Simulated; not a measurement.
Results of a calculation; reference values are marked as such.
These are the eigenvalues of the occupied orbitals of an atom or ion with whole-number occupations (eV). Level of theory: Dirac Kohn-Sham, PBE, spin-unpolarised, spherical densities, point nucleus (a radial shooting solver on a logarithmic mesh with Libxc functionals).

| orbital | eigenvalue |
|---|---|
| 1s1/2 | -132009.3 |
| 2s1/2 | -25158.98 |
| 2p1/2 | -24288.43 |
| 2p3/2 | -19285.86 |
| 3s1/2 | -6455.415 |
| 3p1/2 | -6061.942 |
| 3p3/2 | -4893.074 |
| 3d3/2 | -4287.949 |
| 3d5/2 | -4058.640 |
| 4s1/2 | -1693.569 |
| 4p1/2 | -1513.969 |
| 4p3/2 | -1201.139 |
| 4d3/2 | -920.8977 |
| 4d5/2 | -864.5667 |
| 4f5/2 | -495.4662 |
| 4f7/2 | -480.1416 |
| 5s1/2 | -383.2291 |
| 5p1/2 | -310.9010 |
| 5p3/2 | -232.3003 |
| 5d3/2 | -127.3948 |
| 5d5/2 | -115.7226 |
| 6s1/2 | -53.9822 |
| 6p1/2 | -32.9342 |
| 6p3/2 | -20.8741 |
| 5f5/2 | -4.0423 |
| 7s1/2 | -3.9450 |
| 5f7/2 | -2.6026 |

Which element is it, and in what charge state? The configuration may be excited. Open shells, if any, fill j = l - 1/2 first.

Answer. Z = 97, berkelium, charge 0: Bk in [Rn] 5f9 7s2. The list shows which subshells hold electrons but not how many an open one holds; the 1s level, -4851.3 hartree, gives Z - s = 98.5 by -(Z - s)^2/2, which with screening and relativity narrows Z to a few neighbours, and the depths of the outer levels then fix element, charge and occupations together.

Cost: the run behind this took 0.31 s of wall time on one thread (processor not recorded).
